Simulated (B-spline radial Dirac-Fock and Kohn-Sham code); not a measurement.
Relativistic shifts of the levels of Sg⁺

System: seaborgium as Sg⁺, [Rn] 5f14 6d3 7s2 (predicted ground configuration).

Both columns are ΔSCF binding energies of the configuration average from a radial B-spline solver: non-relativistic Hartree-Fock with a point nucleus, and Dirac-Fock with a finite nucleus and the Coulomb interaction alone, averaged over the two j levels with weights 2j+1.

```
shell  Hartree-Fock (eV)  Dirac-Fock (eV)  shift (eV)  shift (%)
   1s           135525.6         165981.0   +30455.41     +22.47
   2s            24359.3          33021.3    +8661.99     +35.56
   2p            23650.7          26683.5    +3032.76     +12.82
   3s             6505.3           8785.4    +2280.10     +35.05
   3p             6149.0           7033.7     +884.77     +14.39
   3d             5489.9           5458.9      -30.93      -0.56
   4s             1813.3           2472.3     +658.96     +36.34
   4p             1639.3           1888.4     +249.12     +15.20
   4d             1315.0           1303.2      -11.86      -0.90
   4f              859.4            789.3      -70.10      -8.16
   5s              442.0            621.2     +179.16     +40.53
   5p              366.8            427.1      +60.25     +16.42
   5d              231.5            221.9       -9.62      -4.15
   5f              62.17            44.56      -17.61     -28.32
   6s              77.30            111.5      +34.25     +44.30
   6p              52.16            59.49       +7.33     +14.04
   6d              19.14            15.33       -3.81     -19.90
   7s              12.24            15.90       +3.66     +29.88
```

Relativity binds 1s, 2s, 2p, 3s, 3p, 4s, 4p, 5s, 5p, 6s, 6p, 7s more strongly, among those listed most of all 6s in relative terms, and 3d, 4d, 4f, 5d, 5f, 6d more weakly, because the contracted s and p shells screen the nucleus better.

Values without a named source are computed, but for edge energies of neutral atoms, which are taken from tables.
